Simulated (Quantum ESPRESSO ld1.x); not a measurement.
Values are calculated unless marked as measured or tabulated.
Species: Pa24+. Configuration: [Kr] 4d10 4f14 5s2 5p5.

Code: ld1.x of Quantum ESPRESSO 7.5. Model: scalar-relativistic Kohn-Sham, LDA (Slater exchange, VWN5 correlation), spin-polarised, spherical densities, point nucleus; open shells are filled with parallel spins first.

Energy parts (eV):
total: -733904.0
kinetic: 861076.4
electron-nucleus: -1816517.4
Hartree: 233133.1
exchange-correlation: -11596.1

Orbitals (lengths in bohr, moments of r in powers of bohr; r(max) is where P^2 peaks):
[
 {"orbital": "1s up", "occ.": "1", "eigenvalue (eV)": "-113569", "r(max)": "0.0083", "<r^2>": "0.0002697", "<r>": "0.01387"},
 {"orbital": "1s down", "occ.": "1", "eigenvalue (eV)": "-113568", "r(max)": "0.0083", "<r^2>": "0.0002697", "<r>": "0.01387"},
 {"orbital": "2s up", "occ.": "1", "eigenvalue (eV)": "-21630.2", "r(max)": "0.049", "<r^2>": "0.004036", "<r>": "0.05824"},
 {"orbital": "2s down", "occ.": "1", "eigenvalue (eV)": "-21630.0", "r(max)": "0.049", "<r^2>": "0.004036", "<r>": "0.05824"},
 {"orbital": "2p up", "occ.": "3", "eigenvalue (eV)": "-18132.1", "r(max)": "0.042", "<r^2>": "0.003591", "<r>": "0.05413"},
 {"orbital": "2p down", "occ.": "3", "eigenvalue (eV)": "-18131.9", "r(max)": "0.042", "<r^2>": "0.003591", "<r>": "0.05413"},
 {"orbital": "3s up", "occ.": "1", "eigenvalue (eV)": "-5871.74", "r(max)": "0.139", "<r^2>": "0.02583", "<r>": "0.1502"},
 {"orbital": "3s down", "occ.": "1", "eigenvalue (eV)": "-5871.53", "r(max)": "0.139", "<r^2>": "0.02583", "<r>": "0.1502"},
 {"orbital": "3p up", "occ.": "3", "eigenvalue (eV)": "-4898.07", "r(max)": "0.141", "<r^2>": "0.02759", "<r>": "0.1542"},
 {"orbital": "3p down", "occ.": "3", "eigenvalue (eV)": "-4897.84", "r(max)": "0.141", "<r^2>": "0.02759", "<r>": "0.1542"},
 {"orbital": "3d up", "occ.": "5", "eigenvalue (eV)": "-4042.67", "r(max)": "0.116", "<r^2>": "0.02292", "<r>": "0.1401"},
 {"orbital": "3d down", "occ.": "5", "eigenvalue (eV)": "-4042.45", "r(max)": "0.116", "<r^2>": "0.02292", "<r>": "0.1401"},
 {"orbital": "4s up", "occ.": "1", "eigenvalue (eV)": "-1903.48", "r(max)": "0.309", "<r^2>": "0.1187", "<r>": "0.3245"},
 {"orbital": "4s down", "occ.": "1", "eigenvalue (eV)": "-1903.13", "r(max)": "0.309", "<r^2>": "0.1187", "<r>": "0.3245"},
 {"orbital": "4p up", "occ.": "3", "eigenvalue (eV)": "-1583.36", "r(max)": "0.329", "<r^2>": "0.1377", "<r>": "0.3485"},
 {"orbital": "4p down", "occ.": "3", "eigenvalue (eV)": "-1582.97", "r(max)": "0.329", "<r^2>": "0.1377", "<r>": "0.3484"},
 {"orbital": "4d up", "occ.": "5", "eigenvalue (eV)": "-1258.02", "r(max)": "0.332", "<r^2>": "0.1490", "<r>": "0.3602"},
 {"orbital": "4d down", "occ.": "5", "eigenvalue (eV)": "-1257.59", "r(max)": "0.332", "<r^2>": "0.1489", "<r>": "0.3601"},
 {"orbital": "4f up", "occ.": "7", "eigenvalue (eV)": "-912.028", "r(max)": "0.287", "<r^2>": "0.1454", "<r>": "0.3535"},
 {"orbital": "4f down", "occ.": "7", "eigenvalue (eV)": "-911.567", "r(max)": "0.287", "<r^2>": "0.1452", "<r>": "0.3533"},
 {"orbital": "5s up", "occ.": "1", "eigenvalue (eV)": "-820.532", "r(max)": "0.629", "<r^2>": "0.4613", "<r>": "0.6438"},
 {"orbital": "5s down", "occ.": "1", "eigenvalue (eV)": "-818.826", "r(max)": "0.625", "<r^2>": "0.4610", "<r>": "0.6435"},
 {"orbital": "5p up", "occ.": "3", "eigenvalue (eV)": "-710.075", "r(max)": "0.687", "<r^2>": "0.5497", "<r>": "0.7019"},
 {"orbital": "5p down", "occ.": "2", "eigenvalue (eV)": "-708.279", "r(max)": "0.682", "<r^2>": "0.5497", "<r>": "0.7019"}
]

The highest occupied level is 5p down at -708.28 eV. The density falls to 0.001 e/bohr^3 at r = 1.57 bohr. Spin moment in Bohr magnetons: 1. For comparison, the ionisation energy in NIST's Atomic Spectra Database is 720 eV (theoretical). In exact Kohn-Sham theory the highest level is minus the ionisation energy, but local and semilocal functionals leave it too shallow, through self-interaction and a potential that decays too fast; potentials with the right tail come closer. Summed over all electrons, <r^2> = 8.735 bohr^2, which gives a Langevin (diamagnetic) susceptibility term of -6.92 x 10^-6 cm^3/mol.

Beside tabulated values, note that scalar-relativistic runs lack spin-orbit coupling.

Timing: the calculation behind this took 0.83 s of wall time on one thread (processor not recorded).
